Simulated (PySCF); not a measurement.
Members of one series of related molecules.

All values: wB97X-D/def2-SVPD (PySCF) at PBE0-D3(BJ)/def2-SVP geometries, gas phase, one conformer each. Core orbitals are frozen in the response; Δα² is half the sum of the squared differences of the principal polarisabilities. The calculation is non-relativistic, for arsenic too.

Question: Rank by polarisability anisotropy Δα, lowest first.
A. `[CH3:1][O:2][C:3](=[O:4])[CH2:5][AsH2:6]` with C1–O2–C3–O4 0°, O2–C3–C5–As6 169°, C3–C5–As6–H 168° and 76°
B. `[BH2:1][CH2:2][AsH2:3]` with H–B1–C2–As3 88° and -89°, B1–C2–As3–H -48° and 45°
C. `[F:1][CH:2]([F:3])[CH2:4][AsH2:5]` with F1–C2–C4–As5 -58°, C2–C4–As5–H 82° and 174°
D. `[F:1][B:2]([F:3])[CH2:4][AsH2:5]` with F1–B2–C4–As5 -89°, B2–C4–As5–H -46° and 46°
E. `[CH3:1][O:2][B:3]([CH2:4][AsH2:5])[O:6][CH3:7]` with C1–O2–B3–C4 179°, O2–B3–C4–As5 -1°, B3–C4–As5–H 162° and 70°, O2–B3–O6–C7 179°
F. `[CH3:1][C:2](=[S:3])[CH2:4][AsH2:5]` with C1–C2–C4–As5 90°, C2–C4–As5–H 49° and -44°

Answer: C (1.96 Å³), D (2.20 Å³), B (2.93 Å³), E (3.89 Å³), A (4.30 Å³), F (5.22 Å³).

Question: Rank by vertical ionisation energy (ΔSCF), highest first.
A. `[AsH2]CC[SiH3]`
B. `C(=S)(C[AsH2])C`
C. `O=CC[AsH2]`
D. `COB(C[AsH2])OC`
E. `FC(F)C[AsH2]`
F. `n1ccc(C[AsH2])cc1`

Answer: E (9.91 eV), C (9.75 eV), A (9.36 eV), D (9.19 eV), F (9.07 eV), B (8.39 eV).

Question: Rank by HOMO energy, highest first.
A. `O=CC[AsH2]`
B. `FB(F)C[AsH2]`
C. `[SiH3]CC[AsH2]`
D. `COB(C[AsH2])OC`
E. `C#CC[AsH2]`
F. `CC(=S)C[AsH2]`

Answer: F (-8.18 eV), D (-8.75 eV), E (-8.87 eV), C (-9.01 eV), A (-9.29 eV), B (-9.45 eV).

All values together:

```json
{"SMILES": "COC(=O)C[AsH2]", "formula": "C3H7AsO2", "μ (D)": "2.36", "HOMO (eV)": "-9.23", "LUMO (eV)": "1.79", "α (Å³)": "11.24", "Δα (Å³)": "4.30", "electrons": "74", "α per electron (Å³)": "0.152", "ΔSCF removal energy (eV)": "9.74"}
{"SMILES": "BC[AsH2]", "formula": "CH6AsB", "μ (D)": "0.92", "HOMO (eV)": "-9.36", "LUMO (eV)": "0.90", "α (Å³)": "9.20", "Δα (Å³)": "2.93", "electrons": "50", "α per electron (Å³)": "0.184", "ΔSCF removal energy (eV)": "9.79"}
{"SMILES": "FB(F)C[AsH2]", "formula": "CH4AsBF2", "μ (D)": "1.54", "HOMO (eV)": "-9.45", "LUMO (eV)": "1.30", "α (Å³)": "8.68", "Δα (Å³)": "2.20", "electrons": "66", "α per electron (Å³)": "0.131", "ΔSCF removal energy (eV)": "9.96"}
{"SMILES": "[SiH3]CC[AsH2]", "formula": "C2H9AsSi", "μ (D)": "0.39", "HOMO (eV)": "-9.01", "LUMO (eV)": "1.64", "α (Å³)": "13.04", "Δα (Å³)": "5.01", "electrons": "68", "α per electron (Å³)": "0.192", "ΔSCF removal energy (eV)": "9.36"}
{"SMILES": "C#CC[AsH2]", "formula": "C3H5As", "μ (D)": "0.28", "HOMO (eV)": "-8.87", "LUMO (eV)": "1.59", "α (Å³)": "10.13", "Δα (Å³)": "4.88", "electrons": "56", "α per electron (Å³)": "0.181", "ΔSCF removal energy (eV)": "9.23"}
{"SMILES": "FC(F)C[AsH2]", "formula": "C2H5AsF2", "μ (D)": "2.53", "HOMO (eV)": "-9.35", "LUMO (eV)": "1.83", "α (Å³)": "8.77", "Δα (Å³)": "1.96", "electrons": "68", "α per electron (Å³)": "0.129", "ΔSCF removal energy (eV)": "9.91"}
{"SMILES": "O=CC[AsH2]", "formula": "C2H5AsO", "μ (D)": "2.56", "HOMO (eV)": "-9.29", "LUMO (eV)": "0.98", "α (Å³)": "8.82", "Δα (Å³)": "2.45", "electrons": "58", "α per electron (Å³)": "0.152", "ΔSCF removal energy (eV)": "9.75"}
{"SMILES": "COB(C[AsH2])OC", "formula": "C3H10AsBO2", "μ (D)": "2.41", "HOMO (eV)": "-8.75", "LUMO (eV)": "1.63", "α (Å³)": "13.53", "Δα (Å³)": "3.89", "electrons": "82", "α per electron (Å³)": "0.165", "ΔSCF removal energy (eV)": "9.19"}
{"SMILES": "CC(=S)C[AsH2]", "formula": "C3H7AsS", "μ (D)": "2.85", "HOMO (eV)": "-8.18", "LUMO (eV)": "-0.40", "α (Å³)": "13.72", "Δα (Å³)": "5.22", "electrons": "74", "α per electron (Å³)": "0.185", "ΔSCF removal energy (eV)": "8.39"}
{"SMILES": "[AsH2]Cc1ccncc1", "formula": "C6H8AsN", "μ (D)": "2.27", "HOMO (eV)": "-8.93", "LUMO (eV)": "0.72", "α (Å³)": "15.99", "Δα (Å³)": "7.12", "electrons": "84", "α per electron (Å³)": "0.190", "ΔSCF removal energy (eV)": "9.07"}
{"SMILES": "C/N=C\\C[AsH2]", "formula": "C3H8AsN", "μ (D)": "1.59", "HOMO (eV)": "-8.72", "LUMO (eV)": "1.31", "α (Å³)": "11.66", "Δα (Å³)": "4.13", "electrons": "66", "α per electron (Å³)": "0.177", "ΔSCF removal energy (eV)": "8.93"}
{"SMILES": "FCC[AsH2]", "formula": "C2H6AsF", "μ (D)": "1.88", "HOMO (eV)": "-9.19", "LUMO (eV)": "1.91", "α (Å³)": "8.75", "Δα (Å³)": "2.01", "electrons": "60", "α per electron (Å³)": "0.146", "ΔSCF removal energy (eV)": "9.70"}
```

Conformers: `[CH3:1][O:2][C:3](=[O:4])[CH2:5][AsH2:6]` with C1–O2–C3–O4 0°, O2–C3–C5–As6 169°, C3–C5–As6–H 168° and 76°; `[BH2:1][CH2:2][AsH2:3]` with H–B1–C2–As3 88° and -89°, B1–C2–As3–H -48° and 45°; `[F:1][B:2]([F:3])[CH2:4][AsH2:5]` with F1–B2–C4–As5 -89°, B2–C4–As5–H -46° and 46°; `[SiH3:1][CH2:2][CH2:3][AsH2:4]` with Si1–C2–C3–As4 179°, C2–C3–As4–H 73° and 166°; `[CH:1]#[C:2][CH2:3][AsH2:4]` with C2–C3–As4–H -46° and 46°; `[F:1][CH:2]([F:3])[CH2:4][AsH2:5]` with F1–C2–C4–As5 -58°, C2–C4–As5–H 82° and 174°; `[O:1]=[CH:2][CH2:3][AsH2:4]` with O1–C2–C3–As4 1°, C2–C3–As4–H 45° and -47°; `[CH3:1][O:2][B:3]([CH2:4][AsH2:5])[O:6][CH3:7]` with C1–O2–B3–C4 179°, O2–B3–C4–As5 -1°, B3–C4–As5–H 162° and 70°, O2–B3–O6–C7 179°; `[CH3:1][C:2](=[S:3])[CH2:4][AsH2:5]` with C1–C2–C4–As5 90°, C2–C4–As5–H 49° and -44°; `[AsH2:1][CH2:2][c:3]1[cH:4][cH:5][n:6][cH:7][cH:8]1` with H–As1–C2–C3 45° and -47°, As1–C2–C3–C4 91°; `[CH3:1]/[N:2]=[CH:3]\[CH2:4][AsH2:5]` with N2–C3–C4–As5 94°, C3–C4–As5–H 44° and -48°; `[F:1][CH2:2][CH2:3][AsH2:4]` with F1–C2–C3–As4 60°, C2–C3–As4–H -44° and 49°.

By how much does the ΔSCF value exceed −ε(HOMO) over the species that have both?

By 0.14 to 0.55 eV, 0.39 eV on average, over 12 species.

Timing: 12 timed runs behind this (TDDFT wB97X-D/def2-SVPD; inputs of 9 to 17 atoms) needed 18 s to 10 min of wall time each (median 60 s), on one thread of various Arm Neoverse processors (where recorded). Some hosts were shared with other jobs, which can slow a run.
